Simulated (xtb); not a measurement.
A geometry relaxed with GFN2-xTB (xtb), charge 0, multiplicity 3:

```xyz
8

C      1.3753     0.1678     0.1223
Si    -0.0969    -1.0379     0.2795
C     -1.7738    -0.3166    -0.1297
O     -1.8289     0.8673    -0.4693
H      2.0798    -0.1539    -0.6420
H      0.9968     1.1496    -0.1554
H      1.9206     0.2647     1.0591
H     -2.6729    -0.9409    -0.0646
```

Problem. Write the SMILES and the bond lengths and angles.

Solution. `C[Si]C=O`
Bonds (Å): C1–Si2 1.909, C1–H5 1.088, C1–H6 1.088, C1–H7 1.088, Si2–C3 1.871, C3–O4 1.233, C3–H8 1.097. Bond angles (°): Si2–C1–H5 111.7, Si2–C1–H6 108.8, Si2–C1–H7 111.8, H5–C1–H6 108.2, H5–C1–H7 107.8, H6–C1–H7 108.3, C1–Si2–C3 115.4, Si2–C3–O4 118.1, Si2–C3–H8 120.2, O4–C3–H8 121.8.
